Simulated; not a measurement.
Reaction (redistribution): `C[SiH2]C[SiH2]F` + `BC(=C)[O][GeH3]` → `BC(=C)O[SiH2]F` + `C[SiH2][CH2][GeH3]`

Calculated with an electronic-structure code (gas phase, PBE0-D4/def2-TZVP geometries, no zero-point term in ΔE). CBS: MP2 limit from def2 TZ/QZ plus the TZ coupled-cluster correction, frozen cores. Functionals use def2-TZVPP. For Ge outer-core shells are correlated without core-valence functions, which leaves a few kJ/mol of doubt a bond. Scalar relativity is left out up to krypton. Each species was taken in one conformer, which may not be the lowest.

`C[SiH2]C[SiH2]F`:

Cartesian coordinates in Å:
```
C 1.688 0.352 1.085
Si -0.019 1.020 0.730
C -0.663 0.413 -0.930
Si -1.114 -1.381 -1.004
F 0.116 -2.267 -0.468
H 2.048 0.705 2.054
H 2.399 0.679 0.322
H 1.680 -0.740 1.096
H 0.007 2.510 0.722
H -0.972 0.593 1.794
H -1.570 0.980 -1.175
H 0.074 0.641 -1.707
H -2.279 -1.670 -0.131
H -1.394 -1.836 -2.390
```

`BC(=C)[O][GeH3]`:

Z-matrix (Å, degrees):
```
Ge
O 1 1.793
H 1 1.536 2 109.6
H 1 1.531 2 102.0 3 118.8
H 1 1.536 2 109.6 3 -122.4
C 2 1.360 1 123.6 3 61.0
C 6 1.347 2 117.9 1 -180.0
B 6 1.537 2 124.0 1 0.1
H 7 1.081 6 119.5 2 180.0
H 7 1.086 6 121.8 2 -0.0
H 8 1.198 6 121.9 2 0.1
H 8 1.193 6 118.8 2 -179.9
```

`BC(=C)O[SiH2]F`:

Z-matrix (Å, degrees):
```
Si
O 1 1.640
F 1 1.589 2 104.5
H 1 1.479 2 111.5 3 116.4
H 1 1.479 2 111.5 3 -116.4
C 2 1.369 1 126.9 3 -180.0
C 6 1.342 2 118.1 1 -180.0
B 6 1.536 2 121.9 1 0.0
H 7 1.081 6 119.2 2 -180.0
H 7 1.085 6 122.0 2 0.0
H 8 1.192 6 119.3 2 180.0
H 8 1.199 6 120.8 2 -0.0
```

`C[SiH2][CH2][GeH3]`:

```xyz
14

C     0.862   -1.643   -0.722
Si   -0.342   -1.105    0.604
C    -1.105    0.559    0.214
Ge    0.181    2.022    0.026
H     1.697   -0.942   -0.808
H     1.273   -2.629   -0.494
H     0.369   -1.700   -1.696
H     0.363   -1.015    1.915
H    -1.417   -2.130    0.742
H    -1.805    0.830    1.010
H    -1.682    0.494   -0.713
H     1.086    2.095    1.269
H    -0.549    3.367   -0.135
H     1.069    1.797   -1.212
```

Question: Is it downhill or uphill in electronic energy at CCSD(T)/CBS, and by how much? (Best estimate.)

Answer: the program gave: Downhill: ΔE = -14.6 kcal/mol.

Question: What do these levels give: PBE-D4, PBE0-D4, ωB97M-V, r2SCAN, SCS-MP2/def2-QZVPP, CCSD/CBS(def2)? (An estimate is asked.)

Answer: The calculation gave: PBE-D4 -11.8, PBE0-D4 -13.0, ωB97M-V -13.4, r2SCAN -13.1, SCS-MP2/def2-QZVPP -14.4, CCSD/CBS(def2) -15.1 kcal/mol.

Largest T1 diagnostic among the species: 0.013.

From PBE to PBE0 (25 % exact exchange), in def2-TZVPP and without D4, ΔE moves by −1.1 kcal/mol.

Wall-clock times of runs on species here (12 to 14 atoms): PBE-D4/def2-TZVPP single point (4 runs), 2.3 to 3.7 s each on 2 to 4 threads, plus one NVIDIA H100 GPU for one of the runs; wB97M-V/def2-TZVPP single point (4 runs), 3.9 to 18 s each on 2 to 4 threads, plus one NVIDIA H100 GPU for one of the runs; MP2/def2-QZVPP single point (4 runs), 7.5 to 38 s each on 2 to 4 threads, plus one NVIDIA H100 GPU for one of the runs; CCSD(T)/def2-TZVPP single point (4 runs), 7 s to 15 min each on 2 to 4 threads, plus one NVIDIA H100 GPU for one of the runs. They ran on various AMD EPYC, Arm Neoverse and Intel Xeon processors. The hosts and some GPUs were shared, and the program was a development build.
